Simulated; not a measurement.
Born–Oppenheimer molecular dynamics of CH7BClNO (12 atoms, charge 0, multiplicity 1). It starts at the highest image of a converged band. Of that band: Neighbouring images differ by up to 2.7 eV, so the band resolves the path poorly. A vibrational analysis at the climbing image gives one clearly imaginary mode, 2006i cm⁻¹: a first-order saddle point.

These are results of RHF/6-31G* in the program, not measurements.

| Quantity | Value |
| --- | --- |
| ensemble | NVE (velocity Verlet) |
| time step | 0.5 fs |
| steps asked | 200 |
| starting velocities drawn for | 100 K |
| seed | 7022 |

Frames 2.5 fs apart, positions in Å.

Velocities at 65 fs (Å/ps):

```
B 1.12 -14.17 -3.04
C -4.00 17.41 43.69
H 9.27 9.26 34.88
H -10.76 8.65 17.99
H 9.95 -6.30 80.60
Cl 2.08 -1.69 -3.19
N 0.48 -1.35 -7.55
H -3.31 -35.41 -7.80
H -28.78 11.89 -26.44
O -2.03 0.81 -22.04
H 32.28 -58.27 -46.75
H -20.56 79.89 26.24
```

```xyz
12
Properties=species:S:1:pos:R:3 time_fs=65 energy_less_start_eV=-3.200 T=2574
B 0.073 -0.827 -0.548
C -0.363 0.764 3.802
H -1.450 0.936 3.664
H 0.294 1.664 3.958
H -0.111 0.244 2.857
Cl 1.490 0.186 -0.775
N -1.228 -0.233 -0.891
H -2.127 -0.629 -0.755
H -1.313 0.763 -0.979
O 0.226 -2.193 -0.772
H -0.575 -2.692 -0.599
H -0.174 0.106 4.587
12
Properties=species:S:1:pos:R:3 time_fs=67.5 energy_less_start_eV=-3.134 T=2524
B 0.069 -0.864 -0.566
C -0.373 0.811 3.904
H -1.413 0.978 3.770
H 0.239 1.674 3.990
H -0.072 0.235 3.064
Cl 1.496 0.182 -0.782
N -1.224 -0.235 -0.906
H -2.118 -0.723 -0.776
H -1.375 0.769 -1.036
O 0.221 -2.190 -0.824
H -0.483 -2.822 -0.723
H -0.216 0.245 4.731
12
Properties=species:S:1:pos:R:3 time_fs=70 energy_less_start_eV=-3.168 T=2550
B 0.050 -0.898 -0.606
C -0.384 0.860 3.998
H -1.415 1.061 3.885
H 0.183 1.736 4.011
H -0.003 0.210 3.234
Cl 1.502 0.177 -0.788
N -1.220 -0.238 -0.916
H -2.047 -0.794 -0.810
H -1.409 0.716 -1.068
O 0.218 -2.188 -0.870
H -0.389 -2.914 -0.851
H -0.245 0.296 5.001
12
Properties=species:S:1:pos:R:3 time_fs=72.5 energy_less_start_eV=-3.032 T=2447
B 0.021 -0.919 -0.666
C -0.393 0.897 4.103
H -1.464 1.154 3.984
H 0.162 1.864 4.039
H 0.058 0.178 3.380
Cl 1.507 0.172 -0.793
N -1.212 -0.250 -0.919
H -1.977 -0.851 -0.858
H -1.425 0.691 -1.082
O 0.220 -2.192 -0.911
H -0.315 -2.965 -0.975
H -0.283 0.403 5.184
12
Properties=species:S:1:pos:R:3 time_fs=75 energy_less_start_eV=-3.237 T=2603
B -0.010 -0.924 -0.741
C -0.399 0.933 4.218
H -1.473 1.209 4.058
H 0.128 1.937 4.085
H 0.065 0.187 3.547
Cl 1.512 0.167 -0.797
N -1.200 -0.268 -0.917
H -1.975 -0.915 -0.919
H -1.428 0.706 -1.083
O 0.226 -2.202 -0.950
H -0.274 -2.983 -1.091
H -0.326 0.589 5.230
12
Properties=species:S:1:pos:R:3 time_fs=77.5 energy_less_start_eV=-3.295 T=2649
B -0.030 -0.919 -0.827
C -0.405 0.979 4.329
H -1.429 1.208 4.108
H 0.076 1.920 4.153
H 0.024 0.226 3.724
Cl 1.515 0.159 -0.800
N -1.196 -0.288 -0.914
H -1.985 -0.929 -0.992
H -1.403 0.676 -1.059
O 0.238 -2.217 -0.986
H -0.275 -2.977 -1.202
H -0.351 0.775 5.312
12
Properties=species:S:1:pos:R:3 time_fs=80 energy_less_start_eV=-3.504 T=2810
B -0.027 -0.914 -0.919
C -0.415 1.033 4.432
H -1.418 1.172 4.134
H 0.067 1.920 4.213
H -0.011 0.227 3.873
Cl 1.517 0.151 -0.802
N -1.209 -0.308 -0.910
H -1.986 -0.883 -1.065
H -1.365 0.642 -1.021
O 0.253 -2.235 -1.019
H -0.312 -2.940 -1.307
H -0.355 0.911 5.551
12
Properties=species:S:1:pos:R:3 time_fs=82.5 energy_less_start_eV=-3.568 T=2859
B -0.001 -0.914 -1.012
C -0.427 1.085 4.543
H -1.467 1.133 4.159
H 0.124 2.000 4.244
H -0.017 0.192 4.019
Cl 1.517 0.142 -0.805
N -1.231 -0.328 -0.907
H -2.043 -0.841 -1.142
H -1.333 0.670 -0.980
O 0.270 -2.253 -1.053
H -0.367 -2.865 -1.403
H -0.364 1.024 5.723
12
Properties=species:S:1:pos:R:3 time_fs=85 energy_less_start_eV=-3.505 T=2810
B 0.039 -0.919 -1.099
C -0.439 1.137 4.659
H -1.485 1.113 4.229
H 0.161 2.042 4.277
H -0.012 0.199 4.216
Cl 1.515 0.131 -0.807
N -1.257 -0.343 -0.907
H -2.125 -0.802 -1.211
H -1.307 0.676 -0.932
O 0.286 -2.269 -1.088
H -0.425 -2.766 -1.483
H -0.393 1.124 5.741
12
Properties=species:S:1:pos:R:3 time_fs=87.5 energy_less_start_eV=-3.239 T=2606
B 0.079 -0.926 -1.175
C -0.450 1.189 4.764
H -1.441 1.132 4.356
H 0.131 2.000 4.338
H 0.001 0.262 4.457
Cl 1.511 0.120 -0.811
N -1.282 -0.357 -0.912
H -2.147 -0.734 -1.253
H -1.294 0.628 -0.882
O 0.301 -2.283 -1.128
H -0.471 -2.668 -1.540
H -0.440 1.218 5.766
12
Properties=species:S:1:pos:R:3 time_fs=90 energy_less_start_eV=-2.930 T=2367
B 0.111 -0.934 -1.234
C -0.459 1.237 4.854
H -1.426 1.181 4.485
H 0.092 1.966 4.396
H 0.039 0.310 4.697
Cl 1.507 0.109 -0.816
N -1.295 -0.374 -0.924
H -2.150 -0.672 -1.288
H -1.297 0.611 -0.829
O 0.313 -2.291 -1.175
H -0.497 -2.602 -1.567
H -0.497 1.330 5.960
12
Properties=species:S:1:pos:R:3 time_fs=92.5 energy_less_start_eV=-2.789 T=2258
B 0.128 -0.941 -1.272
C -0.466 1.277 4.956
H -1.495 1.231 4.577
H 0.108 2.036 4.414
H 0.089 0.319 4.913
Cl 1.502 0.097 -0.821
N -1.291 -0.392 -0.941
H -2.184 -0.652 -1.349
H -1.307 0.618 -0.776
O 0.323 -2.294 -1.228
H -0.513 -2.595 -1.569
H -0.553 1.470 6.122
```

Of the whole run (100 fs, mean temperature of the second half 2631 K): The conserved energy stayed within 0.46 meV per atom of its start (net change -0.056 meV per atom), so the integration is sound. The kinetic energy rose, since the run started high on the potential surface and went downhill. It ends in pieces (BClH3NO + CH4), so much of that is their flight and rotation, not heat. A run of 0.1 ps of so small a system gives no equilibrium averages. The orbitals stay closed-shell, which can raise the energy where a bond breaks towards radicals; this wasn't checked here.

The run took 7.4 min on 1 thread of Arm Neoverse V1, on a shared host, peak memory 0.18 GiB.
